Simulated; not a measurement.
# Molecular dynamics of ClH$_{8}$NSi$_{2}$

Input file:

```yaml
crystal:
  periodic: [false, false, false]
  atoms:
    - { symbol: Si, position_ang: [-0.8263, 0.2177, -0.3301] }
    - { symbol: Si, position_ang: [0.8515, -1.3008, 0.9526] }
    - { symbol: H, position_ang: [-0.9055, -0.9891, -1.194] }
    - { symbol: H, position_ang: [-2.1766, 0.3288, 0.2027] }
    - { symbol: "N", position_ang: [-0.0292, 1.2332, -1.4516] }
    - { symbol: H, position_ang: [0.2039, 0.4433, 1.1333] }
    - { symbol: Cl, position_ang: [-0.4429, 2.0717, 1.2944] }
    - { symbol: H, position_ang: [1.6416, -1.3013, 2.184] }
    - { symbol: H, position_ang: [-0.0886, -2.4123, 1.057] }
    - { symbol: H, position_ang: [1.7733, -1.5519, -0.1488] }
    - { symbol: H, position_ang: [-0.1014, 1.0484, -2.4387] }
    - { symbol: H, position_ang: [0.1001, 2.2122, -1.2608] }
magnetization:
  spin_polarized: true
basis:
  gaussian: { orbitals: "6-31G" }
hamiltonian:
  xc: pbe0
  dispersion: d4
md:
  timestep: 0.5
  n_steps: 150
  ensemble: nve
  temperature: 300.0
  initial_velocities: maxwell_boltzmann
  seed: 300729
```

Launched with:

```bash
$ dft run input.yaml --threads 1 --pin off --max-ram 2048MiB --backend cpu --events-out ev --progress --plain --runs-dir out
```

It starts from a rough guess of a transition structure, not a stationary point.

Output, in part (step lines, the closing report, with atoms numbered from 0):

```
md step     0: t =     0.00 fs  T =   300.0 K  F+E_penalty+E_count = -29880.00894276 eV  E_kin = 0.387780 eV  conserved = -29879.62116276 eV  (26 SCF iters)
md step     1: t =     0.50 fs  T =   311.4 K  F+E_penalty+E_count = -29880.02385638 eV  E_kin = 0.402576 eV  conserved = -29879.62128004 eV  (26 SCF iters)
[... lines left out ...]
Total energy: -29882.14389560 eV, -1098.1485333186 hartree
Atom 0 at    -1.224326     0.741695    -0.584824 Å, force     0.476197     1.301911     1.204205 eV/Å
Atom 1 at     1.276188    -1.667517     1.378087 Å, force     0.239752     0.492887     0.806465 eV/Å
Atom 2 at    -1.260581    -0.678064    -0.197110 Å, force     0.460484    -0.508249    -0.153501 eV/Å
Atom 3 at    -2.637338     1.116518    -0.684688 Å, force    -0.465346     0.507806    -0.165033 eV/Å
Atom 4 at    -0.124015     1.260679    -1.851600 Å, force    -0.073838    -0.791076     0.525180 eV/Å
Atom 5 at    -0.034561    -1.447691     2.022413 Å, force    -0.336254     0.116107     0.016962 eV/Å
Atom 6 at    -0.476230     1.974367     1.284461 Å, force    -0.506937    -0.792620    -0.963957 eV/Å
Atom 7 at     2.370031    -1.492467     2.337975 Å, force     0.403125     0.284622     0.655588 eV/Å
Atom 8 at     1.463669    -3.027768     0.984951 Å, force    -0.122807    -1.503688    -0.640865 eV/Å
Atom 9 at     1.608055    -0.786027     0.270368 Å, force    -0.115176     0.578823    -0.787516 eV/Å
Atom 10 at     0.467056     0.532793    -2.258867 Å, force    -0.021765     0.888136    -0.021552 eV/Å
Atom 11 at     0.217307     2.219941    -1.790298 Å, force     0.062565    -0.574658    -0.475977 eV/Å
Dipole moment:    -0.016570    -0.384573    -0.707567 e Å
```

The steps, from the saved trajectory:

```tsv
time (fs)	T (K)	potential energy less start (eV)	conserved less start (meV/atom)
0.0	300	0.000	0.00
2.5	302	-0.002	0.04
5.0	281	0.026	0.06
7.5	345	-0.058	0.07
10.0	445	-0.188	-0.04
12.5	391	-0.116	0.10
15.0	518	-0.282	0.00
17.5	582	-0.365	-0.05
20.0	412	-0.144	0.09
22.5	393	-0.119	0.08
25.0	539	-0.309	-0.02
27.5	547	-0.319	0.02
30.0	551	-0.323	0.09
32.5	720	-0.543	-0.04
35.0	728	-0.553	0.02
37.5	687	-0.499	0.07
40.0	738	-0.565	0.02
42.5	769	-0.606	0.01
45.0	777	-0.616	0.04
47.5	864	-0.729	0.03
50.0	945	-0.834	-0.02
52.5	932	-0.816	0.08
55.0	1042	-0.959	0.04
57.5	1182	-1.140	-0.01
60.0	1217	-1.185	0.02
62.5	1267	-1.250	0.07
65.0	1426	-1.456	-0.04
67.5	1479	-1.524	0.07
70.0	1628	-1.716	0.04
72.5	1841	-1.992	0.00
75.0	1951	-2.135	-0.02
```

The run went to its last step. The conserved energy stayed within 0.13 meV per atom of its start (net change -0.02 meV per atom), so the integration is sound. The system heated up, since it started high on the potential surface and ran downhill. A run of 0.075 ps of so small a system gives no equilibrium averages. The orbitals stay closed-shell, which can raise the energy where a bond breaks towards radicals; this wasn't checked here. Limits of this set-up: no polarisation functions.

The step under study would form Si1–Cl7, Si2–H6 and break Si1–Si2, H6–Cl7. These pairs go: Si1–Cl7 2.49 → 2.36 Å, Si2–H6 1.87 → 1.48 Å, Si1–Si2 2.60 → 3.99 Å, H6–Cl7 1.76 → 3.53 Å. In the last frame they stand as after the step (other bonds may differ from the relaxed reactants and products). It ends as ClH4NSi + H4Si. Pairs count as bonded within 1.25 times the sum of covalent radii (0.12 Å more for H–H).

Last frame:

```xyz
12
Properties=species:S:1:pos:R:3
Si -1.224 0.742 -0.585
Si 1.276 -1.667 1.378
H -1.261 -0.678 -0.197
H -2.637 1.117 -0.685
N -0.124 1.261 -1.852
H -0.035 -1.448 2.022
Cl -0.476 1.974 1.284
H 2.370 -1.492 2.338
H 1.464 -3.028 0.985
H 1.608 -0.786 0.270
H 0.467 0.533 -2.259
H 0.217 2.220 -1.790
```

Time of the run: 8.6 min on 1 CPU thread of a shared host.
